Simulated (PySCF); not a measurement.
NICS in isomers of C4H5N3.

Definitions: NICS(0) = −σiso at the ring centroid; NICS(1) = −σiso and NICS(1)zz = −σzz at ±1 Å along the ring normal z. Level: GIAO PBE0/pcSseg-1 (PySCF, non-relativistic, gas phase) on the GFN2-xTB geometries, one conformer each. Atom numbers follow the mapped SMILES.

Question: Order these rings by mean NICS(1)zz, lowest (most negative) first (ppm).
A. ring C3–N4–C5–N6–N7 in `[CH2:1]=[CH:2][c:3]1[n:4][cH:5][n:6][nH:7]1`
B. ring N3–N4–C5–C6–N7 in `[CH2:1]=[CH:2][n:3]1[n:4][cH:5][cH:6][n:7]1`
C. ring C2–C3–C4–N5–N6–C7 in `[NH2:1][c:2]1[cH:3][cH:4][n:5][n:6][cH:7]1`

Answer: B (-32.6), A (-30.8), C (-24.5).

```tsv
SMILES	ring	NICS(0)	NICS(1)	NICS(1)zz	HOMA	rms pucker (Å)	ring atoms with four or more neighbours
C=Cn1nccn1	5-membered ring with 3 N; formal bonds all aromatic	-12.6	-13.1	-32.6	0.98	0.00	0
C=Cc1ncn[nH]1	5-membered ring with 3 N; formal bonds all aromatic	-12.4	-11.6	-30.8	0.96	0.00	0
Nc1ccnnc1	6-membered ring with 2 N; formal bonds all aromatic	-5.5	-10.2	-24.5	0.97	0.00	0
```

NICS(0) gives the same order. The isotropic NICS(1) gives the same order. HOMA uses Krygowski's 1993 parameters. NICS(1) and NICS(1)zz are means over the two faces.

Time and hardware: 3 timed runs behind this (PBE0/pcSseg-1 NMR shielding; inputs of 12 atoms) took 18 to 49 s of wall time each, on one thread of Arm Neoverse V1 or Intel Xeon 6975P-C (where recorded). Some hosts were shared with other jobs.
